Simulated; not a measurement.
Species: Po. Configuration: [Hg] 6p4. All-electron calculation, scalar-relativistic Kohn-Sham, r2SCAN, spin-unpolarised, spherical densities, finite nucleus; meta-GGA in the generalised Kohn-Sham scheme; Fermi nuclear charge, rms radius 5.5628 fm. Program: a radial shooting solver on a logarithmic mesh with Libxc functionals.

Local quantities along the radius. ELF = 1/(1 + alpha^2) is the electron localisation function; alpha = (tau - tau_W)/tau_unif compares the Pauli kinetic energy density with that of the uniform gas; s = |grad rho|/(2 (3 pi^2)^(1/3) rho^(4/3)) is the reduced gradient; 4 pi r^2 rho is in e/bohr; r v_xc is r times the local exchange-correlation potential (hartree bohr, multiplicative part alone). tau is taken from the large components.

r (bohr),ELF,alpha,s,4 pi r^2 rho,r v_xc
0.0006946,1.000,0.02030,1.111,8.218,-0.1362
0.0008086,1.000,0.02098,1.020,10.26,-0.1458
0.0009413,1.000,0.02182,0.9417,12.77,-0.1572
0.001105,0.999,0.02294,0.8703,16.00,-0.1711
0.001286,0.999,0.02427,0.8124,19.74,-0.1864
0.001497,0.999,0.02593,0.7633,24.23,-0.2037
0.001743,0.999,0.02802,0.7222,29.55,-0.2233
0.002029,0.999,0.03065,0.6886,35.79,-0.2451
0.002362,0.999,0.03401,0.6618,43.00,-0.2694
0.002772,0.999,0.03861,0.6407,51.64,-0.2975
0.003227,0.998,0.04439,0.6269,60.76,-0.3267
0.003757,0.997,0.05210,0.6192,70.60,-0.3582
0.004373,0.996,0.06260,0.6174,80.84,-0.3919
0.005091,0.994,0.07722,0.6216,91.02,-0.4276
0.005927,0.990,0.09809,0.6317,100.5,-0.4652
0.006956,0.983,0.1306,0.6486,109.0,-0.5068
0.008097,0.969,0.1777,0.6700,114.9,-0.5484
0.009427,0.941,0.2502,0.6950,117.9,-0.5915
0.01097,0.883,0.3631,0.7194,117.9,-0.6301
0.01278,0.776,0.5367,0.7349,115.1,-0.6433
0.01487,0.618,0.7869,0.7273,110.6,-0.6060
0.01731,0.456,1.093,0.6783,106.2,-0.5663
0.02032,0.351,1.359,0.5716,104.6,-0.6045
0.02365,0.339,1.396,0.4409,108.1,-0.6977
0.02754,0.410,1.199,0.3323,117.6,-0.7217
0.03206,0.540,0.9222,0.2826,132.0,-0.8578
0.03732,0.666,0.7079,0.2914,147.4,-0.9676
0.04345,0.735,0.6006,0.3387,158.3,-1.041
0.05099,0.730,0.6087,0.4068,159.8,-1.084
0.05936,0.639,0.7517,0.4638,150.7,-1.088
0.0691,0.479,1.043,0.4725,136.6,-1.035
0.08044,0.359,1.335,0.3917,126.6,-1.017
0.09365,0.376,1.289,0.2635,128.0,-1.056
0.109,0.518,0.9638,0.2054,139.7,-1.307
0.1279,0.671,0.6995,0.2514,150.8,-1.475
0.1489,0.711,0.6375,0.3518,146.6,-1.518
0.1734,0.610,0.7991,0.4572,125.3,-1.435
0.2019,0.388,1.256,0.4742,99.57,-1.266
0.235,0.288,1.572,0.3082,86.66,-1.107
0.2736,0.427,1.158,0.1572,91.70,-1.492
0.321,0.647,0.7388,0.1907,102.3,-1.740
0.3737,0.719,0.6250,0.3094,99.81,-1.831
0.4351,0.662,0.7142,0.4493,81.22,-1.709
0.5065,0.488,1.025,0.5608,57.07,-1.500
0.5897,0.325,1.440,0.5404,39.34,-1.340
0.6865,0.357,1.343,0.3989,31.26,-1.376
0.7991,0.548,0.9089,0.3508,28.14,-1.493
0.9378,0.665,0.7101,0.4332,24.34,-1.494
1.092,0.632,0.7627,0.5571,18.87,-1.448
1.271,0.511,0.9781,0.6751,13.17,-1.306
1.48,0.388,1.256,0.7380,8.800,-1.167
1.723,0.353,1.352,0.7279,6.068,-1.122
2.005,0.429,1.154,0.7104,4.443,-1.116
2.353,0.559,0.8881,0.7662,3.262,-1.083
2.74,0.631,0.7640,0.9091,2.324,-1.033
3.189,0.621,0.7819,1.147,1.516,-0.9649
3.713,0.529,0.9427,1.517,0.8817,-0.8471
4.322,0.370,1.304,2.106,0.4467,-0.6092
5.032,0.193,2.047,3.078,0.1927,-0.3155
5.905,0.066,3.748,4.873,0.06532,-0.2354
6.874,0.017,7.586,8.060,0.01895,-0.2069
8.003,0.003,17.95,14.36,0.004360,-0.1406
9.316,0.000,50.88,27.84,0.0007729,-0.07783

On this mesh the ELF has minima near r = 0.024, 0.080, 0.23, 0.59, 1.7 bohr, which separate the shells, and maxima near 0.043 (0.73), 0.15 (0.71), 0.37 (0.72), 0.94 (0.66), 2.7 (0.63).

Timing: the run behind this took 0.21 s (wall time) on one thread of Arm Neoverse N1. The host was shared with other jobs, which can slow a run.
